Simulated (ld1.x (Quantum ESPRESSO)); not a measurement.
## Pseudopotential generation for Fe (Z = 26): TM, BLYP, scalar-relativistic.

```
Element                 : iron
Generator               : ld1.x (Quantum ESPRESSO) 7.5
Type                    : norm-conserving Troullier–Martins (Kleinman–Bylander form)
Functional              : BLYP
Relativity              : scalar-relativistic
Frozen core             : [Ne] 3s2
Valence charge          : 14
Reference configuration : 3p6 3d6 4s2 4p0
Partial waves           : 3p (bound): rc 1.40 bohr; 3d (bound): rc 1.35 bohr; 4s (bound): rc 2.35 bohr
Local potential         : the s channel
Core correction         : none
```

All-electron outer shells of the reference configuration (BLYP, scalar-relativistic, ld1.x):

| shell | level (eV) | outermost node (bohr) | outermost maximum (bohr) |
| --- | --- | --- | --- |
| 2p | -698.73 | – | 0.18 |
| 3s | -93.73 | 0.33 | 0.70 |
| 3p | -59.84 | 0.30 | 0.72 |
| 3d | -7.40 | – | 0.71 |
| 4s | -5.22 | 1.00 | 2.38 |
| 4p | -1.27 | 1.10 | 3.38 |

What the tests gave:

* Cutoffs needed: 140 Ry and 200 Ry (the cutoffs (Ry, on a coarse ladder) from which the occupation-weighted sum of valence levels, in a spherical-Bessel basis at the reference potential, stays within 10 and 1 mRy of its value at 400 Ry)
* Ghost test: no extra level below or beside the all-electron valence levels (p, d, s, f tested) (spherical-Bessel basis up to 400 Ry, 20 bohr box)
* Largest excitation error: -1173 meV (all-electron minus pseudo) for 3p6 3d6 4s0 4p1, out of 7 test configurations

Generation and tests took about 2.3 s on one core of a shared server CPU.
